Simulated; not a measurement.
The numbers below are computed, except where a source is named.
The mercury ion Hg5+, configuration [Xe] 4f14 5d7. Level of theory: Dirac Kohn-Sham, PBE, spin-unpolarised, spherical densities, finite nucleus; open shells are shared between the two j in proportion to 2j + 1; Fermi nuclear charge, rms radius 5.4648 fm (a radial shooting solver on a logarithmic mesh with Libxc functionals).

Normalised radial functions P(r) = r R(r) (large component), r in bohr:

r,5s1/2,4f7/2,5p1/2
0.001097,0.0932,0.0000,0.0114
0.001452,0.1132,0.0000,0.0152
0.001921,0.1358,0.0000,0.0206
0.002541,0.1603,0.0000,0.0282
0.003362,0.1851,0.0000,0.0390
0.004449,0.2071,0.0000,0.0544
0.005886,0.2214,0.0000,0.0759
0.007788,0.2207,0.0001,0.1057
0.01031,0.1954,0.0001,0.1454
0.01374,0.1329,0.0004,0.1966
0.01819,0.0303,0.0012,0.2522
0.02406,-0.1076,0.0032,0.3015
0.03184,-0.2515,0.0085,0.3207
0.04212,-0.3408,0.0216,0.2748
0.05574,-0.2958,0.0518,0.1307
0.07375,-0.0686,0.1165,-0.1088
0.09758,0.2709,0.2422,-0.3596
0.1291,0.4895,0.4569,-0.4477
0.1708,0.3163,0.7671,-0.2120
0.226,-0.2379,1.1221,0.2836
0.2991,-0.6924,1.4022,0.6489
0.3957,-0.4779,1.4681,0.4525
0.5236,0.3622,1.2706,-0.2787
0.6927,1.1240,0.8980,-1.0014
0.9166,1.2279,0.5073,-1.2011
1.213,0.7901,0.2202,-0.8736
1.605,0.3144,0.0692,-0.4107
2.123,0.0735,0.0144,-0.1203
2.809,0.0090,0.0017,-0.0199
3.717,0.0005,0.0001,-0.0016

5s1/2: eigenvalue -185.48 eV, 4 radial nodes at r = 0.0194, 0.0783, 0.203, 0.470 bohr, <r> = 0.895 bohr, 90 % of the charge inside 1.27 bohr. 4f7/2: eigenvalue -162.63 eV, 0 radial nodes, <r> = 0.485 bohr, 90 % of the charge inside 0.775 bohr. 5p1/2: eigenvalue -147.09 eV, 3 radial nodes at r = 0.0656, 0.194, 0.476 bohr, <r> = 0.958 bohr, 90 % of the charge inside 1.38 bohr.

Run time: the run behind this needed 0.2 s of wall time on one thread (processor not recorded).
